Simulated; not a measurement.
Reactions of CH₆GaNS, SMILES `C[NH][GaH][SH]`.

Calculated with an electronic-structure code (gas phase, PBE0-D4/def2-TZVP geometries, no zero-point term in ΔE). CBS: MP2 limit from def2 TZ/QZ plus the TZ coupled-cluster correction, frozen cores. This one scheme is used for every species. Elements past krypton have def2 core potentials. For Ga, Sn outer-core shells are correlated without core-valence functions, which leaves a few kJ/mol of doubt a bond. Scalar relativity is left out up to krypton. One conformer a species, not always the lowest.

(1) Order these by ΔE at CCSD(T)/CBS, lowest first. (Estimate.)
A. `C[NH][GaH][SH]` + `[OH][AlH][OH]` → `[OH][GaH][SH]` + `C[NH][AlH][OH]`
B. `C[NH][GaH][SH]` + CH₄ → `[CH3][GaH][SH]` + CH₃NH₂
C. `C[NH][GaH][SH]` + `CO[Si](Cl)(Cl)Cl` → `C[NH][Ga]([SH])[Cl]` + `CO[SiH](Cl)Cl`
D. `C[NH][GaH][SH]` + `[GaH3]` → `[SH][GaH2]` + `C[NH][GaH2]`
E. `C[NH][GaH][SH]` + `C#CC#CC` → `C#[C][GaH][SH]` + `CC#CNC`
F. `C[NH][GaH][SH]` + H₂S → `[SH][GaH][SH]` + CH₃NH₂
G. `C[NH][GaH][SH]` + `CCC=S` → `C[NH][GaH2]` + `S=CCCS`
H. `C[NH][GaH][SH]` + `C[NH][SnH2][SiH3]` → `[SiH3][GaH][SH]` + `C[NH][SnH2][NH]C`

Largest T1 diagnostic: 0.015, for `C[NH][GaH2]`.

Answers

(1) F (-47.8 kJ/mol), C (-25.5 kJ/mol), D (-16.5 kJ/mol), A (+34.0 kJ/mol), H (+47.7 kJ/mol), B (+56.7 kJ/mol), E (+65.9 kJ/mol), G (+146.4 kJ/mol).

Wall times of runs on species here (3 to 15 atoms): PBE0-D4/def2-TZVP relaxation (23 runs), 0.6 s to 2.3 min each on 2 to 4 threads, plus one NVIDIA H100 GPU for one of the runs; PBE0-D4/def2-TZVP vibrational analysis (19 runs), 1.7 s to 6.8 min each on 2 to 4 threads. They ran on various AMD EPYC, Arm Neoverse and Intel Xeon processors (where recorded). Some hosts and some GPUs were shared with other jobs. The program was a development build.
